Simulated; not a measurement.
`C=[CH][AlH][OH]` + `FBS` → `[OH][AlH][S]BF` + `C=C`  (ligand exchange at the Al–C bond)

Isolated molecules relaxed with PBE0-D4/def2-TZVP; ΔE leaves out vibrations. CBS: MP2 limit from def2 TZ/QZ plus the TZ coupled-cluster correction, frozen cores. This one scheme is used for every species. Functionals use def2-TZVPP. HSE06 is defined as in plane-wave codes. One conformer a species, not always the lowest. Close contacts that the SMILES don't draw, and that count in the energies: F···Al 2.04 Å in `[OH][AlH][S]BF`.

Is it downhill or uphill in electronic energy at CCSD(T)/CBS, and by how much? (Estimate.)

Computed: Downhill: ΔE = -29.3 kcal/mol.

What do these levels give: BHLYP-D4, revPBE, r2SCAN0, HSE06, HF/def2-SVP, MP2/def2-TZVPP? (An estimate is asked.)

The calculation gave: BHLYP-D4 -27.4, revPBE -25.6, r2SCAN0 -29.1, HSE06 -27.5, HF/def2-SVP -25.9, MP2/def2-TZVPP -29.4 kcal/mol.

Largest T1 diagnostic among the species: 0.014.

In def2-TZVPP, CCSD(T) changes the Hartree–Fock value by −3.1 kcal/mol (the triples alone add −0.6 kcal/mol) and MP2 changes it by −4.3 kcal/mol. The D4 term adds −0.8 kcal/mol with B3LYP and −0.4 kcal/mol with PBE0; it sums over pairs of atoms, weighted by their polarisabilities, and B3LYP, whose exchange is more repulsive, gets the larger term. Leaving LDA and LC-ωPBE aside and taking each functional with its dispersion term where it has one, the values, not all of them listed here, spread over 4.0 kcal/mol, from r2SCAN0-D4 to BLYP-D4. LDA lies −2.0 kcal/mol from PBE without D4.

B3LYP here is the variant with VWN-RPA as its local correlation; programs differ in this.

Wall-clock times of runs on species here (5 to 9 atoms): BLYP-D4/def2-TZVPP single point (4 runs), 0.5 to 9.6 s each; BHLYP-D4/def2-TZVPP single point (4 runs), 0.7 to 12 s each; r2SCAN0-D4/def2-TZVPP single point (4 runs), 1 to 16 s each; PBE0-D4/def2-TZVP vibrational analysis (4 runs), 12 s to 6.6 min each. They ran on 2 threads of various AMD EPYC and Arm Neoverse processors (where recorded). Some hosts were shared, so the times are rough. The program was a development build.
